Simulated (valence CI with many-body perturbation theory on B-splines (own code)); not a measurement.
Level structure of Ac49+

Computed by configuration interaction combined with many-body perturbation theory (CI+MBPT): four valence electrons over a frozen Dirac-Fock core [Kr], radial functions for each j: 9 s, 9 p, 10 d, 8 f, 5 g, 3 h, 1 i, with the one-electron correlation potential Σ1 (screened to all orders), the two-electron term Σ2, the three-electron term Σ3, Breit, model QED; selected single and double excitations, second order for the rest (own B-spline code, finite nucleus).

The last digits are not significant, and no measured levels were compared; by estimate large intervals hold to a few tenths of a per cent, small ones and those within an open d or f shell to about a per cent. The list stops below the first excitations out of the core. Only levels of the ground parity were solved; by the run's estimate the other parity begins above the list, which can be wrong where configurations are misplaced.

Levels 1 to 31 of 31, with energies above the lowest level, (4d3/2^4) J=0. "Leading %" is the weight of the configuration and term that name the level; weights of strongly mixed levels are sums over their largest components and can fall short. In the jj column 3d3/2^4 stands for four electrons in 3d with j = 3/2. Lifetimes count E1, E2, E3, M1 and M2 decay at the calculated energies, and are blank where another channel may lead or the interval is too uncertain; long ones can be off by a factor of two.

```
No.  Configuration  Term  J  E (cm⁻¹)  Leading %  Second component      g  Lifetime               Leading jj
  1            4d⁴    ³P  0         0         61       24 % 4d⁴ ⁵D                            4d3/2^4 (99 %)
  2            4d⁴    ⁵D  1    356230         55       45 % 4d⁴ ³P  1.494    930 ns     4d3/2^3 4d5/2 (99 %)
  3            4d⁴    ³F  4    408360         28       25 % 4d⁴ ¹G  1.057               4d3/2^3 4d5/2 (99 %)
  4            4d⁴    ⁵D  2    420270         28       20 % 4d⁴ ¹D  1.183    231 μs     4d3/2^3 4d5/2 (97 %)
  5            4d⁴    ³F  3    432660         31       20 % 4d⁴ ³G  1.102               4d3/2^3 4d5/2 (98 %)
  6            4d⁴    ⁵D  2    748200         58       14 % 4d⁴ ³P  1.322    552 ns   4d3/2^2 4d5/2^2 (98 %)
  7            4d⁴    ⁵D  0    748760         67       24 % 4d⁴ ¹S           408 ns   4d3/2^2 4d5/2^2 (99 %)
  8            4d⁴    ³H  4    763490         40       33 % 4d⁴ ⁵D  1.139    920 ns   4d3/2^2 4d5/2^2 (99 %)
  9            4d⁴    ⁵D  3    768730         48       28 % 4d⁴ ³G  1.191    931 ns   4d3/2^2 4d5/2^2 (97 %)
 10            4d⁴    ³H  5    786810         66       34 % 4d⁴ ³G  1.083   1.89 μs  4d3/2^2 4d5/2^2 (100 %)
 11            4d⁴    ¹I  6    801720         55       45 % 4d⁴ ³H  1.068   3.88 ms  4d3/2^2 4d5/2^2 (100 %)
 12            4d⁴    ³D  1    805330         45       38 % 4d⁴ ³P  1.044   1.00 μs   4d3/2^2 4d5/2^2 (98 %)
 13            4d⁴    ³F  3    816950         45       22 % 4d⁴ ³G  1.052   1.45 μs   4d3/2^2 4d5/2^2 (99 %)
 14            4d⁴    ³G  4    822740         52       40 % 4d⁴ ¹G  1.033   4.64 μs   4d3/2^2 4d5/2^2 (99 %)
 15            4d⁴    ³F  2    828150         34       29 % 4d⁴ ³P  1.070   3.06 μs   4d3/2^2 4d5/2^2 (99 %)
 16            4d⁴    ³F  2    879040         53       28 % 4d⁴ ³P  0.968    839 ns   4d3/2^2 4d5/2^2 (98 %)
 17            4d⁴    ³F  4    898790         64       30 % 4d⁴ ¹G  1.175   3.09 μs   4d3/2^2 4d5/2^2 (99 %)
 18            4d⁴    ¹D  2    950330         49       25 % 4d⁴ ³P  1.094   15.0 μs   4d3/2^2 4d5/2^2 (97 %)
 19            4d⁴    ¹S  0   1018900         53       47 % 4d⁴ ³P          3.08 μs   4d3/2^2 4d5/2^2 (94 %)
 20            4d⁴    ⁵D  4   1156400         42       24 % 4d⁴ ³H  1.178    456 ns     4d3/2 4d5/2^3 (98 %)
 21            4d⁴    ³F  3   1160300         40       35 % 4d⁴ ⁵D  1.222    409 ns     4d3/2 4d5/2^3 (98 %)
 22            4d⁴    ³D  1   1180700         45       30 % 4d⁴ ³P  1.045    335 ns     4d3/2 4d5/2^3 (99 %)
 23            4d⁴    ³G  5   1189300         66       34 % 4d⁴ ³H  1.137    817 ns    4d3/2 4d5/2^3 (100 %)
 24            4d⁴    ³H  6   1193400         55       45 % 4d⁴ ¹I  1.085    986 ns    4d3/2 4d5/2^3 (100 %)
 25            4d⁴    ³F  2   1219700         45       36 % 4d⁴ ³P  1.058    530 ns     4d3/2 4d5/2^3 (98 %)
 26            4d⁴    ³D  3   1228200         37       29 % 4d⁴ ¹F  1.086    702 ns     4d3/2 4d5/2^3 (99 %)
 27            4d⁴    ¹S  0   1255800         68       26 % 4d⁴ ³P           898 ns     4d3/2 4d5/2^3 (93 %)
 28            4d⁴    ³P  1   1285300         87       10 % 4d⁴ ³D  1.391    590 ns     4d3/2 4d5/2^3 (99 %)
 29            4d⁴    ³F  3   1287100         63       34 % 4d⁴ ¹F  1.057    820 ns    4d3/2 4d5/2^3 (100 %)
 30            4d⁴    ¹G  4   1291100         62       24 % 4d⁴ ³F  1.052    771 ns     4d3/2 4d5/2^3 (99 %)
 31            4d⁴    ¹D  2   1303000         55       26 % 4d⁴ ³P  1.117    830 ns     4d3/2 4d5/2^3 (95 %)
```

The ionisation energy to 4d³ ⁴F3/2 of the next ion comes out as 2763.8 eV (NIST: 2762 ± 4 eV (theoretical)). All 31 levels together are meant to be complete up to 1397900 cm⁻¹.

The run behind this took 1.9 min on one thread of Arm Neoverse V2. The host was shared, so the time is rough.
